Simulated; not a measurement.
Energy profile

The step: C₂H₆F₂Si (CC[SiH](F)F) → C₂H₆ (CC) + SiF₂; bonds formed: C2–H4; bonds broken: Si1–C2, Si1–H4 (atoms numbered as in the saddle structure below).

```
11
angstrom
Si -0.9498 1.5461 0.1166
C 0.5602 0.0589 -0.2733
C 0.1243 -1.3726 -0.0817
H -0.7273 0.7161 -1.0839
F 0.0766 2.7202 0.4622
F -1.3917 0.8883 1.5039
H 1.0891 0.4765 0.5967
H 1.1872 0.2262 -1.1512
H -0.4074 -1.7533 -0.9581
H -0.5396 -1.4722 0.7803
H 0.9784 -2.0343 0.0887
```

Electronic energies by CCSD(T) at an estimated basis limit (MP2 extrapolated from triple and quadruple zeta, plus CCSD(T) − MP2 in triple zeta), on PBE0-D4/def2-TZVP structures; C2H6F2Si, closed shell; no counterpoise correction. Program: an electronic-structure code. Basis: def2-TZVPP and def2-QZVPP. Cores are frozen in the correlated methods. Extrapolation: Hartree–Fock as exp(−7.88 √X), correlation as X^−2.97.

(1) Give the profile in eV, counted from the start structure. (Judge from chemistry; the value comes from the calculation.)

T1 diagnostic: at most 0.015. The restricted Hartree–Fock reference is unstable towards an unrestricted one at one or more of these structures. A large double-excitation amplitude points to some diradical character; no triplet was computed.

Results:

(1) The calculation gives:
```tsv
point	eV
start structure	0.000
saddle	3.871
end structure	1.463
separated: SiF2 (linked as [F][Si][F]; Si1, F5, F6; singlet) + C2H6 (linked as [CH3][CH3]; C2, C3, H4, H7, H8, H9, H10, H11; singlet)	1.528
```

Losses and insertions of silylenes and their heavier kin drive the gas-phase chemistry of silicon and germanium vapour deposition.

For scale, one of the runs: CCSD(T)/def2-TZVPP, 250 basis functions, launched by `dft run in.yaml --threads 8 --pin off --events-out ev --progress --plain --max-ram 19148MiB`. The run took 56 s on 8 CPU threads of an Intel Xeon Platinum 8259CL (shared host), with 5.6 GiB of host memory at its peak.
